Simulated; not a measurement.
Several starts with the same atoms were relaxed. H8OSi3, drawn as O[SiH2][SiH2][SiH3]. Multiplicity 1 throughout.

Start A:

```xyz
12

O      2.6770     0.7839     0.2735
Si     1.0247     1.0947     0.6176
Si    -0.2607     0.0376    -0.8706
Si    -1.5919    -1.3952     0.2051
H      2.8115     1.1339    -0.6431
H      0.7676     2.5407     0.5443
H      0.7042     0.6079     1.9674
H     -1.0792     1.0199    -1.5965
H      0.5889    -0.6970    -1.8194
H     -1.3272    -2.7590    -0.2764
H     -2.9969    -1.0447    -0.0498
H     -1.3180    -1.3227     1.6479
```
Charge 0, spin multiplicity 1.

Level of theory: PBE0/def2-TZVP, restricted.

|  | start | first stationary point | final structure | point group; torsions O1-Si2-Si3-Si4, H5-O1-Si2-Si3, Si2-Si3-Si4-H10 (°) | ΔE (kcal/mol) |
|---|---|---|---|---|---|
| A | torsions set: O1-Si2-Si3-Si4 = 120 deg, H5-O1-Si2-Si3 = 60 deg, Si2-Si3-Si4-H10 = -120 deg | minimum | same bonds | C1; 58, 61, -61 | 0.2 |
| B | torsions set: O1-Si2-Si3-Si4 = 180 deg, H5-O1-Si2-Si3 = -120 deg, Si2-Si3-Si4-H10 = 0 deg | minimum | same bonds | Cs; 180, -180, 60 | 0.2 |
| C | force-field geometry of the drawing | minimum | same bonds | C1; -179, 57, -60 | 0.1 |
| D | torsions set: O1-Si2-Si3-Si4 = 0 deg, H5-O1-Si2-Si3 = 120 deg, Si2-Si3-Si4-H10 = -60 deg | minimum | same bonds | C1; 52, 178, -64 | 0.0 |
| E | torsions set: O1-Si2-Si3-Si4 = -60 deg, H5-O1-Si2-Si3 = 60 deg, Si2-Si3-Si4-H10 = 120 deg | minimum | same bonds | C1; -58, 57, 174 | 0.2 |
| F | torsions set: O1-Si2-Si3-Si4 = 0 deg, H5-O1-Si2-Si3 = 0 deg, Si2-Si3-Si4-H10 = -120 deg | minimum | same bonds | C1; 58, -57, -174 | 0.2 |

ΔE is the electronic energy of the final structure above the lowest one found. Bonds are judged by distance (1.2 times the sum of covalent radii, 1.32 for bridging hydrogen, 1.5 where pieces are held stiffly; atoms across a flat four-ring of two O, N, S or halogen bridges, and doubly bridged s-block atoms, are not joined). An optimiser finds the nearest stationary point, so a lower structure may exist.
